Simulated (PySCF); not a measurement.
Isomers of C2H13FSi5, one GFN2-xTB conformer each. Single-point energies are computed at PBE0/pcSseg-1 (PySCF, gas phase, no added dispersion term), electronic only.

Task: Rank them by PBE0/pcSseg-1 energy, lowest first (kcal/mol).
A. `[CH2:1]=[C:2]([F:3])[SiH2:4][Si:5]([SiH3:6])([SiH3:7])[SiH3:8]` with C1–C2–Si4–Si5 -119°
B. `[CH3:1][Si@@H:2]1[SiH2:3][SiH2:4][SiH2:5][Si@H:6]1[CH2:7][F:8]` with Si5–Si6–C7–F8 57°, C1–Si2–Si3–Si4 -97°, Si2–Si3–Si4–Si5 -2°, Si3–Si4–Si5–Si6 -16°, Si4–Si5–Si6–C7 -79°
C. `[F:1][CH2:2][C@H:3]([SiH3:4])[SiH:5]1[SiH2:6][SiH2:7][SiH2:8]1` with F1–C2–C3–Si4 72°, C2–C3–Si5–Si6 63°, C3–Si5–Si6–Si7 -110°, Si5–Si6–Si7–Si8 -6°, Si6–Si7–Si8–Si5 6°, C3–Si5–Si8–Si7 111°
D. `[CH3:1][CH2:2][Si@@H:3]1[SiH2:4][SiH2:5][SiH2:6][Si@@H:7]1[F:8]` with C1–C2–Si3–Si4 175°, C2–Si3–Si4–Si5 -127°, Si3–Si4–Si5–Si6 -5°, Si4–Si5–Si6–Si7 14°, Si5–Si6–Si7–F8 95°

Result: D (0.0), B (35.4), C (53.7), A (66.4).

As drawn, the lowest has an Si–F bond, which the highest lacks; the highest has a C=C bond outside aromatic rings, which the lowest lacks. GFN2-xTB itself gives, in the same order: 0.0, 46.1, 43.9, 52.2. Both levels put the same isomer lowest; measured from each level's own lowest isomer, the values differ by up to 14.2 kcal/mol (C=C(F)[SiH2][Si]([SiH3])([SiH3])[SiH3]: 52.2 against 66.4).

Task: Which frontier levels, dipoles and rotational constants go with these structures?

Result: 
| SMILES | HOMO (eV, PBE0/pcSseg-1) | LUMO (eV) | dipole (D) | A, B, C (MHz) |
| --- | --- | --- | --- | --- |
| CC[Si@@H]1[SiH2][SiH2][SiH2][Si@@H]1F | -7.64 | -1.80 | 1.28 | 1079, 647.1, 449.2 |
| C[Si@@H]1[SiH2][SiH2][SiH2][Si@H]1CF | -7.57 | -1.25 | 1.85 | 825.8, 784.5, 616.0 |
| FC[C@H]([SiH3])[SiH]1[SiH2][SiH2][SiH2]1 | -7.47 | -1.45 | 1.89 | 1317, 557.8, 526.1 |
| C=C(F)[SiH2][Si]([SiH3])([SiH3])[SiH3] | -7.62 | -0.65 | 1.23 | 939.2, 516.9, 496.2 |

Cost: 4 timed runs behind this (PBE0/pcSseg-1 NMR shielding; inputs of 21 atoms) needed 66 s to 2.5 min of wall time each, on one thread of various Arm Neoverse and Intel Xeon processors. The hosts were shared with other jobs.
